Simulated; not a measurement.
Results of a calculation; reference values are marked as such.
Ionisation of the astatine ion At+, [Hg] 6p4, to At2+, [Hg] 6p3, under several functionals. Scalar-relativistic Kohn-Sham, spin-polarised, spherical densities, point nucleus; open shells are filled with parallel spins first (spin-orbit coupling, left out, can overturn this in heavy ions); a radial shooting solver on a logarithmic mesh with Libxc functionals.

functional         E(At+) (hartree)  Exc (hartree)  IE (eV)  -e(HOMO) (eV)  <r> HOMO (bohr)  IE error (eV)
exchange-only B88       -22864.1013      -407.3527   16.407         12.590            2.516         -1.473
exchange-only PBE       -22862.3883      -405.6414   16.463         12.591            2.532         -1.417
PBEsol                  -22861.6302      -404.9703   17.622         13.722            2.479         -0.258
exchange-only LDA       -22846.6864      -389.9896   16.374         12.560            2.506         -1.506
SOGGA                   -22860.9661      -404.3034   17.493         13.605            2.480         -0.387
Wu-Cohen GGA            -22866.1441      -409.4588   17.652         13.760            2.472         -0.228
PW91                    -22869.5687      -412.8797   17.689         13.757            2.487         -0.191

NIST Atomic Spectra Database: 17.88 eV (semi-empirical). Closest: PW91. The Delta-SCF values span 1.32 eV, the total energies 22.88 hartree. The highest occupied level is 6p. Open shells are spherical and high-spin; term and fine-structure splittings are not resolved. Spin-orbit splitting is averaged out at the scalar-relativistic level.

Run times: 14 timed runs behind this took 0.41 to 0.44 s of wall time each (median 0.43 s), on one thread (processor not recorded).
